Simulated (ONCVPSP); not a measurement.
**Building the ONCV potential for Pu (PBEsol, scalar-relativistic).**

- Element: Pu
- Generator: ONCVPSP 4.0.1
- Type: optimised norm-conserving Vanderbilt (ONCV)
- Functional: PBEsol
- Relativity: scalar-relativistic
- Frozen core: [Xe] 4f14 5d10
- Valence charge: 16
- Reference configuration: 5f6 6s2 6p6 7s2
- Partial waves: 6s+7s: rc 2.50 bohr, ncon 5, nbas 8, qcut 5.1 1/bohr, 2 projectors; 6p: rc 2.05 bohr, ncon 4, nbas 7, qcut 4.3 1/bohr, 2 projectors, debl 2.8 Ha; d scattering state at 0.42 Ha: rc 2.55 bohr, ncon 4, nbas 8, qcut 4.4 1/bohr, 2 projectors, debl 3.3 Ha; 5f: rc 1.40 bohr, ncon 4, nbas 8, qcut 11.3 1/bohr, 1 projector
- Local potential: polynomial inside 1.00 bohr (lpopt 5, dvloc0 -2 Ha)
- Core correction: Teter function fitted to the true core (icmod 2), fcfact 0.25

In the d channel the program set the typed energies aside and used 0.050, 3.350 Ha.

- Cutoffs needed: 51 Ha and 58 Ha (the cutoffs (Ha) at which the residual kinetic energy of the hardest occupied pseudo-wave falls to 1 and 0.1 mHa per electron)
- Ghost test: ghosts flagged at negative energy: s at -395.9 eV, p at -130.4 eV; GHOST(+) flagged for d at 18.7 eV; a true bound ghost makes a file unfit for plane-wave use
- Configuration tests: 1 of 4 tests not solved or not reliable
- rms error of d²Exc/dni dnj: 5.18 mHa without and 1.30 mHa with the model core

Run time: the ONCVPSP run behind this took 8.7 s of wall time on one thread (processor not recorded).
